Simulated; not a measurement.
Reactions of `C[NH][AlH][O][SiH3]`.

Program: an electronic-structure code. Geometries: PBE0-D4/def2-TZVP. ΔE: electronic, gas phase. CBS: MP2 limit from def2 TZ/QZ plus the TZ coupled-cluster correction, frozen cores. Elements past krypton have def2 core potentials. For Ge, Hf, In outer-core shells are correlated without core-valence functions, which leaves a few kJ/mol of doubt a bond. Scalar relativity is left out up to krypton. Each species was taken in one conformer, which may not be the lowest.

```tsv
reaction	CCSD(T)/CBS(def2) (kJ/mol)
`C[NH][AlH][O][SiH3]` + `OBCO` → `C[NH][AlH][OH]` + `OCBO[SiH3]`	?
`C[NH][AlH][O][SiH3]` + `[NH2][Ge][OH]` → `[NH2][Ge][O][SiH3]` + `C[NH][AlH][OH]`	?
`C[NH][AlH][O][SiH3]` + `C[O][Hf]([NH2])([OH])[OH]` → `C[O][Hf]([NH2])([OH])[O][SiH3]` + `C[NH][AlH][OH]`	-6
`C[NH][AlH][O][SiH3]` + `[CH3][In]([F])[F]` → `[CH3][AlH][O][SiH3]` + `C[NH][In]([F])[F]`	92
`C[NH][AlH][O][SiH3]` + `N[SiH2][SiH2]Cl` → `[SiH3]N[SiH2][SiH2]Cl` + `C[NH][AlH][OH]`	?
`C[NH][AlH][O][SiH3]` + `NB(N)O[SiH3]` → `C[NH][AlH][NH2]` + `NB(O[SiH3])O[SiH3]`	41
`C[NH][AlH][O][SiH3]` + `N[SiH]([SiH3])O[SiH3]` → `[SiH3][O][AlH][O][SiH3]` + `CN[SiH](N)[SiH3]`	-6
`C[NH][AlH][O][SiH3]` + `OCF` → `FCO[SiH3]` + `C[NH][AlH][OH]`	32
`C[NH][AlH][O][SiH3]` + `B[SiH2][SiH3]` → `[SiH3]B[SiH2][SiH3]` + `C[NH][AlH][OH]`	120
`C[NH][AlH][O][SiH3]` + `OC([SiH3])S` → `[SiH3]OC([SiH3])S` + `C[NH][AlH][OH]`	12
```

Problem. Fill in the missing values. (Best estimate.)

Solution. The program gave: `C[NH][AlH][O][SiH3]` + `OBCO` → `C[NH][AlH][OH]` + `OCBO[SiH3]`: +37.8 kJ/mol; `C[NH][AlH][O][SiH3]` + `[NH2][Ge][OH]` → `[NH2][Ge][O][SiH3]` + `C[NH][AlH][OH]`: +6.8 kJ/mol; `C[NH][AlH][O][SiH3]` + `N[SiH2][SiH2]Cl` → `[SiH3]N[SiH2][SiH2]Cl` + `C[NH][AlH][OH]`: +59.0 kJ/mol.

Largest T1 diagnostic: 0.016, for `C[NH][In]([F])[F]`.

Wall-clock times of runs on species here (6 to 16 atoms): PBE0-D4/def2-TZVP relaxation (25 runs), 6.5 s to 3 min each on 2 to 4 threads, plus one NVIDIA H100 GPU for 5 of the runs; PBE0-D4/def2-TZVP vibrational analysis (18 runs), 24 s to 4 min each on 2 to 4 threads, plus one NVIDIA H100 GPU for 2 of the runs. They ran on various AMD EPYC, Arm Neoverse and Intel Xeon processors (where recorded). Some hosts and some GPUs were shared, and the program was a development build.
